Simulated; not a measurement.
Species: Ne4+. Configuration: [He] 2s2 2p2. All-electron calculation, Dirac Kohn-Sham, PBE, spin-unpolarised, spherical densities, point nucleus; open shells are shared between the two j in proportion to 2j + 1; speed of light set to 102.777 atomic units (0.75 times the physical value, a model run). Program: a radial shooting solver on a logarithmic mesh with Libxc functionals.

Unscreened Slater integrals over Kohn-Sham orbitals (cm^-1). Large and small components are both included.

\begin{tabular}{lr}
integral & value \\ \hline
F0(2p3/2,2p3/2) & 283450 \\
F2(2p3/2,2p3/2) & 132700 \\
F0(2p3/2,2p1/2) & 283890 \\
G2(2p3/2,2p1/2) & 132720 \\
F0(2p3/2,2s1/2) & 269570 \\
G1(2p3/2,2s1/2) & 161250 \\
F0(2p3/2,1s1/2) & 393260 \\
G1(2p3/2,1s1/2) & 55157 \\
F0(2p1/2,2p1/2) & 284330 \\
F0(2p1/2,2s1/2) & 269930 \\
G1(2p1/2,2s1/2) & 161210 \\
F0(2p1/2,1s1/2) & 394700 \\
G1(2p1/2,1s1/2) & 55457 \\
F0(2s1/2,2s1/2) & 260380 \\
F0(2s1/2,1s1/2) & 366240 \\
G0(2s1/2,1s1/2) & 31149 \\
F0(1s1/2,1s1/2) & 1313600 \\
\end{tabular}

Cost: the calculation behind this took 0.06 s of wall time on one thread (processor not recorded).
